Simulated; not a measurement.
Og, 118 electrons, occupied as [Rn] 5f14 6d10 7s2 7p6 (a chosen configuration; the ground configuration is not known).

Method: Dirac Kohn-Sham, LDA (Slater exchange, Perdew-Wang correlation), spin-unpolarised, spherical densities, finite nucleus; Fermi nuclear charge, rms radius 6.14 fm (estimated from 0.836 A^(1/3) + 0.57 fm); computed with a radial shooting solver on a logarithmic mesh with Libxc functionals.

Energy parts (eV):
| part | energy |
|---|---|
| total | -1491600.85 |
| kinetic | 2278218.58 |
| electron-nucleus | -4268769.29 |
| Hartree | 519583.07 |
| exchange-correlation | -20633.20 |

Orbitals (lengths in bohr, moments of r in powers of bohr; <r^-3> diverges for s and p1/2):
orbital  occ.  eigenvalue (eV)       <r>  <r^-3>  small-component weight
1s1/2       2        -221393.5  0.008833       -                2.36e-01
2s1/2       2        -46239.37   0.03615       -                5.92e-02
2p1/2       2        -45368.71   0.02739       -                6.05e-02
2p3/2       4        -30611.48   0.04196   91090                4.34e-02
3s1/2       2        -12556.74   0.09683       -                2.08e-02
3p1/2       2        -12067.44   0.08870       -                2.11e-02
3p3/2       4        -8465.710    0.1147   25430                1.60e-02
3d3/2       4        -7633.845   0.09741    4628                1.59e-02
3d5/2       6        -7064.291    0.1042    2923                1.50e-02
4s1/2       2        -3695.088    0.2080       -                8.25e-03
4p1/2       2        -3440.874    0.2025       -                8.24e-03
4p3/2       4        -2395.974    0.2493    7643                6.27e-03
4d3/2       4        -1986.344    0.2401    1376                6.04e-03
4d5/2       6        -1828.620    0.2520   833.7                5.66e-03
4f5/2       6        -1293.173    0.2307   230.8                5.30e-03
4f7/2       8        -1245.952    0.2362   206.5                5.15e-03
5s1/2       2        -1021.488    0.4076       -                3.24e-03
5p1/2       2        -902.1246    0.4109       -                3.15e-03
5p3/2       4        -589.7561    0.4999    2281                2.33e-03
5d3/2       4        -412.4023    0.5221   378.3                2.09e-03
5d5/2       6        -370.1698    0.5470   224.2                1.93e-03
5f5/2       6        -157.1851    0.6062   49.45                1.51e-03
5f7/2       8        -147.3732    0.6204   43.55                1.45e-03
6s1/2       2        -218.5893    0.8059       -                1.06e-03
6p1/2       2        -171.5225    0.8446       -                9.67e-04
6p3/2       4         -96.7978     1.055   518.2                6.44e-04
6d3/2       4         -39.3978     1.261   64.69                4.48e-04
6d5/2       6         -32.3938     1.344   36.48                3.96e-04
7s1/2       2         -27.2017     1.808       -                2.25e-04
7p1/2       2         -14.8667     2.089       -                1.66e-04
7p3/2       4          -5.7026     2.969   51.45                7.70e-05

The highest occupied level is 7p3/2 at -5.703 eV. The electron density at the nucleus is 6.072e+07 e/bohr^3. Summed over all electrons, <r^2> = 98.56 bohr^2, which gives a Langevin (diamagnetic) susceptibility term of -78.1 x 10^-6 cm^3/mol. The density falls to 0.001 e/bohr^3 at r = 4.86 bohr.

Run on one thread of a shared host, so times are rough (Arm Neoverse V2): 0.2 s of CPU time, 0.2 s wall, 14 iterations on 2440 mesh points.
